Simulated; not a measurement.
**Molecular dynamics of H$_{3}$InO**

Input file:

```yaml
crystal:
  periodic: [false, false, false]
  atoms:
    - { symbol: O, position_ang: [0.903914, -0.590412, 0.370087] }
    - { symbol: In, position_ang: [-0.525531, 0.715608, -0.640022] }
    - { symbol: H, position_ang: [0.764379, -1.177657, 1.134011] }
    - { symbol: H, position_ang: [-1.9897, -0.00549, -1.283097] }
    - { symbol: H, position_ang: [0.896838, 0.98425, 0.37772] }
basis:
  gaussian: { orbitals: def2-SVP }
hamiltonian:
  xc: b3lyp
md:
  timestep: 0.5
  n_steps: 200
  ensemble: nve
  temperature: 300.0
  initial_velocities: maxwell_boltzmann
  seed: 4848
```

Launched with:

```bash
$ dft run input.yaml --threads 1 --pin off --max-ram 2048MiB --backend cpu --events-out ev --progress --plain --runs-dir out
```

It starts at the highest image of a converged band, a first-order saddle point between two minima.

Output, in part (one step line in 4, the closing report, with atoms numbered from 0):

```
md step     0: t =     0.00 fs  T =   300.0 K  F+E_penalty+E_count = -7267.57766678 eV  E_kin = 0.116334 eV  conserved = -7267.46133278 eV  (26 SCF iters)
md step     4: t =     2.00 fs  T =   225.0 K  F+E_penalty+E_count = -7267.54838525 eV  E_kin = 0.087237 eV  conserved = -7267.46114874 eV  (25 SCF iters)
md step     8: t =     4.00 fs  T =   110.7 K  F+E_penalty+E_count = -7267.50376384 eV  E_kin = 0.042936 eV  conserved = -7267.46082735 eV  (25 SCF iters)
md step    12: t =     6.00 fs  T =   141.1 K  F+E_penalty+E_count = -7267.51555548 eV  E_kin = 0.054702 eV  conserved = -7267.46085332 eV  (25 SCF iters)
md step    16: t =     8.00 fs  T =   305.7 K  F+E_penalty+E_count = -7267.57969106 eV  E_kin = 0.118557 eV  conserved = -7267.46113387 eV  (25 SCF iters)
md step    20: t =    10.00 fs  T =   451.3 K  F+E_penalty+E_count = -7267.63616767 eV  E_kin = 0.174999 eV  conserved = -7267.46116837 eV  (24 SCF iters)
md step    24: t =    12.00 fs  T =   561.1 K  F+E_penalty+E_count = -7267.67845889 eV  E_kin = 0.217569 eV  conserved = -7267.46088953 eV  (24 SCF iters)
md step    28: t =    14.00 fs  T =   820.3 K  F+E_penalty+E_count = -7267.77866293 eV  E_kin = 0.318105 eV  conserved = -7267.46055835 eV  (24 SCF iters)
md step    32: t =    16.00 fs  T =  1439.9 K  F+E_penalty+E_count = -7268.01906524 eV  E_kin = 0.558366 eV  conserved = -7267.46069881 eV  (24 SCF iters)
md step    36: t =    18.00 fs  T =  2363.7 K  F+E_penalty+E_count = -7268.37783329 eV  E_kin = 0.916586 eV  conserved = -7267.46124692 eV  (24 SCF iters)
md step    40: t =    20.00 fs  T =  3295.4 K  F+E_penalty+E_count = -7268.73947889 eV  E_kin = 1.277892 eV  conserved = -7267.46158668 eV  (23 SCF iters)
md step    44: t =    22.00 fs  T =  4018.7 K  F+E_penalty+E_count = -7269.02004982 eV  E_kin = 1.558370 eV  conserved = -7267.46167982 eV  (23 SCF iters)
md step    48: t =    24.00 fs  T =  4459.7 K  F+E_penalty+E_count = -7269.19123123 eV  E_kin = 1.729384 eV  conserved = -7267.46184748 eV  (23 SCF iters)
md step    52: t =    26.00 fs  T =  4556.0 K  F+E_penalty+E_count = -7269.22865378 eV  E_kin = 1.766721 eV  conserved = -7267.46193236 eV  (23 SCF iters)
md step    56: t =    28.00 fs  T =  4298.2 K  F+E_penalty+E_count = -7269.12856763 eV  E_kin = 1.666750 eV  conserved = -7267.46181759 eV  (23 SCF iters)
md step    60: t =    30.00 fs  T =  3779.7 K  F+E_penalty+E_count = -7268.92732384 eV  E_kin = 1.465698 eV  conserved = -7267.46162604 eV  (24 SCF iters)
md step    64: t =    32.00 fs  T =  3146.2 K  F+E_penalty+E_count = -7268.68142604 eV  E_kin = 1.220038 eV  conserved = -7267.46138841 eV  (25 SCF iters)
md step    68: t =    34.00 fs  T =  2558.1 K  F+E_penalty+E_count = -7268.45317565 eV  E_kin = 0.991988 eV  conserved = -7267.46118794 eV  (23 SCF iters)
md step    72: t =    36.00 fs  T =  2141.5 K  F+E_penalty+E_count = -7268.29148723 eV  E_kin = 0.830422 eV  conserved = -7267.46106496 eV  (23 SCF iters)
md step    76: t =    38.00 fs  T =  1961.2 K  F+E_penalty+E_count = -7268.22168738 eV  E_kin = 0.760519 eV  conserved = -7267.46116886 eV  (23 SCF iters)
md step    80: t =    40.00 fs  T =  1940.0 K  F+E_penalty+E_count = -7268.21391695 eV  E_kin = 0.752303 eV  conserved = -7267.46161360 eV  (23 SCF iters)
md step    84: t =    42.00 fs  T =  1844.2 K  F+E_penalty+E_count = -7268.17688321 eV  E_kin = 0.715142 eV  conserved = -7267.46174124 eV  (23 SCF iters)
md step    88: t =    44.00 fs  T =  1676.7 K  F+E_penalty+E_count = -7268.11116680 eV  E_kin = 0.650185 eV  conserved = -7267.46098213 eV  (23 SCF iters)
md step    92: t =    46.00 fs  T =  1823.5 K  F+E_penalty+E_count = -7268.16842237 eV  E_kin = 0.707135 eV  conserved = -7267.46128730 eV  (23 SCF iters)
md step    96: t =    48.00 fs  T =  2117.9 K  F+E_penalty+E_count = -7268.28335639 eV  E_kin = 0.821294 eV  conserved = -7267.46206267 eV  (24 SCF iters)
md step   100: t =    50.00 fs  T =  2110.8 K  F+E_penalty+E_count = -7268.28030189 eV  E_kin = 0.818529 eV  conserved = -7267.46177327 eV  (23 SCF iters)
md step   104: t =    52.00 fs  T =  1890.9 K  F+E_penalty+E_count = -7268.19453915 eV  E_kin = 0.733241 eV  conserved = -7267.46129801 eV  (23 SCF iters)
md step   108: t =    54.00 fs  T =  1731.8 K  F+E_penalty+E_count = -7268.13259379 eV  E_kin = 0.671539 eV  conserved = -7267.46105460 eV  (24 SCF iters)
md step   112: t =    56.00 fs  T =  1790.9 K  F+E_penalty+E_count = -7268.15548600 eV  E_kin = 0.694457 eV  conserved = -7267.46102850 eV  (24 SCF iters)
md step   116: t =    58.00 fs  T =  2082.5 K  F+E_penalty+E_count = -7268.26874538 eV  E_kin = 0.807545 eV  conserved = -7267.46120064 eV  (24 SCF iters)
md step   120: t =    60.00 fs  T =  2501.3 K  F+E_penalty+E_count = -7268.43136922 eV  E_kin = 0.969964 eV  conserved = -7267.46140567 eV  (23 SCF iters)
md step   124: t =    62.00 fs  T =  2926.1 K  F+E_penalty+E_count = -7268.59602986 eV  E_kin = 1.134687 eV  conserved = -7267.46134318 eV  (23 SCF iters)
md step   128: t =    64.00 fs  T =  3349.3 K  F+E_penalty+E_count = -7268.76015544 eV  E_kin = 1.298777 eV  conserved = -7267.46137883 eV  (25 SCF iters)
md step   132: t =    66.00 fs  T =  3682.6 K  F+E_penalty+E_count = -7268.89008219 eV  E_kin = 1.428043 eV  conserved = -7267.46203895 eV  (24 SCF iters)
md step   136: t =    68.00 fs  T =  3610.7 K  F+E_penalty+E_count = -7268.86225869 eV  E_kin = 1.400164 eV  conserved = -7267.46209490 eV  (24 SCF iters)
md step   140: t =    70.00 fs  T =  3130.4 K  F+E_penalty+E_count = -7268.67541269 eV  E_kin = 1.213916 eV  conserved = -7267.46149649 eV  (24 SCF iters)
md step   144: t =    72.00 fs  T =  2603.4 K  F+E_penalty+E_count = -7268.47049587 eV  E_kin = 1.009545 eV  conserved = -7267.46095128 eV  (24 SCF iters)
md step   148: t =    74.00 fs  T =  2372.3 K  F+E_penalty+E_count = -7268.38073660 eV  E_kin = 0.919938 eV  conserved = -7267.46079890 eV  (24 SCF iters)
md step   152: t =    76.00 fs  T =  2535.0 K  F+E_penalty+E_count = -7268.44410795 eV  E_kin = 0.983008 eV  conserved = -7267.46109995 eV  (24 SCF iters)
md step   156: t =    78.00 fs  T =  2897.2 K  F+E_penalty+E_count = -7268.58520252 eV  E_kin = 1.123460 eV  conserved = -7267.46174290 eV  (23 SCF iters)
md step   160: t =    80.00 fs  T =  3073.1 K  F+E_penalty+E_count = -7268.65383088 eV  E_kin = 1.191681 eV  conserved = -7267.46215017 eV  (23 SCF iters)
md step   164: t =    82.00 fs  T =  2885.2 K  F+E_penalty+E_count = -7268.58018726 eV  E_kin = 1.118838 eV  conserved = -7267.46134936 eV  (24 SCF iters)
md step   168: t =    84.00 fs  T =  2764.5 K  F+E_penalty+E_count = -7268.53308949 eV  E_kin = 1.071999 eV  conserved = -7267.46109073 eV  (23 SCF iters)
md step   172: t =    86.00 fs  T =  2834.1 K  F+E_penalty+E_count = -7268.56104986 eV  E_kin = 1.098992 eV  conserved = -7267.46205826 eV  (24 SCF iters)
md step   176: t =    88.00 fs  T =  2600.0 K  F+E_penalty+E_count = -7268.47017539 eV  E_kin = 1.008235 eV  conserved = -7267.46194040 eV  (24 SCF iters)
md step   180: t =    90.00 fs  T =  2037.9 K  F+E_penalty+E_count = -7268.25152225 eV  E_kin = 0.790267 eV  conserved = -7267.46125493 eV  (24 SCF iters)
md step   184: t =    92.00 fs  T =  1498.1 K  F+E_penalty+E_count = -7268.04174338 eV  E_kin = 0.580928 eV  conserved = -7267.46081540 eV  (23 SCF iters)
md step   188: t =    94.00 fs  T =  1237.5 K  F+E_penalty+E_count = -7267.94065780 eV  E_kin = 0.479894 eV  conserved = -7267.46076376 eV  (24 SCF iters)
md step   192: t =    96.00 fs  T =  1290.8 K  F+E_penalty+E_count = -7267.96156773 eV  E_kin = 0.500562 eV  conserved = -7267.46100586 eV  (24 SCF iters)
md step   196: t =    98.00 fs  T =  1506.1 K  F+E_penalty+E_count = -7268.04545982 eV  E_kin = 0.584050 eV  conserved = -7267.46141005 eV  (24 SCF iters)
md step   200: t =   100.00 fs  T =  1657.0 K  F+E_penalty+E_count = -7268.10407681 eV  E_kin = 0.642569 eV  conserved = -7267.46150821 eV  (25 SCF iters)
Total energy: -7268.10430889 eV, -267.0979068538 hartree
Atom 0 at     0.724333    -0.506223     0.288576 Å, force     0.476219    -0.326852     0.445339 eV/Å
Atom 1 at    -0.503368     0.682064    -0.614413 Å, force     0.744062     1.580783    -0.094315 eV/Å
Atom 2 at     1.204400    -1.280361     0.580921 Å, force    -0.445591    -0.484400    -0.276062 eV/Å
Atom 3 at    -1.487194     1.372927    -1.810278 Å, force    -0.842042    -0.939291    -0.519452 eV/Å
Atom 4 at     0.280149     2.193148    -0.165250 Å, force     0.067352     0.169760     0.444490 eV/Å
Dipole moment:    -0.268861    -0.469772    -0.094046 e Å
```

All steps were run. The conserved energy stayed within 0.17 meV per atom of its start (net change -0.035 meV per atom), so the integration is sound. The system heated up, since it started high on the potential surface and ran downhill. A run of 0.1 ps of so small a system gives no equilibrium averages. The orbitals stay closed-shell, which can raise the energy where a bond breaks towards radicals; this wasn't checked here.

The step under study would form O1–H5 and break In2–H5. These pairs go: O1–H5 1.57 → 2.77 Å, In2–H5 1.77 → 1.76 Å. In the last frame they stand as before the step (other bonds may differ from the relaxed reactants and products). It ends as one piece, H3InO. Pairs count as bonded within 1.25 times the sum of covalent radii (0.12 Å more for H–H).

Last frame:

```xyz
5
Properties=species:S:1:pos:R:3
O 0.724 -0.506 0.289
In -0.503 0.682 -0.614
H 1.204 -1.280 0.581
H -1.487 1.373 -1.810
H 0.280 2.193 -0.165
```

Run time: 5.1 min on 1 CPU thread of a shared host.
